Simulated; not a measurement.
The numbers below are computed, except where a source is named.
Correlation energies from several functionals, in hartree. Species: Sr2+ [Kr]; Au+ [Xe] 4f14 5d10; Mn [Ar] 3d5 4s2. Level of theory: non-relativistic Kohn-Sham, PBE, spin-polarised, spherical densities, point nucleus (a radial shooting solver on a logarithmic mesh with Libxc functionals). Every spin shell is full or empty, so the densities are truly spherical. Functionals are evaluated on that one density, not self-consistently.

functional     Sr2+      Au+        Mn
PW92        -3.3794  -8.1735   -2.0527
LYP         -1.7931  -4.2628   -1.0853
P86         -2.0652  -5.4045   -1.1917
PW91        -1.9713  -5.1648   -1.1376
TPSS        -1.8192  -4.8136   -1.0469
revTPSS     -1.8446  -4.8533   -1.0688
SCAN        -1.8053  -4.8464   -1.0584
B95         -2.1996  -5.9658   -1.2340
Tao-Mo      -1.7379  -4.7083  -0.98264

Timing: 3 timed runs behind this took 0.24 to 0.41 s of wall time each, on one thread (processor not recorded).
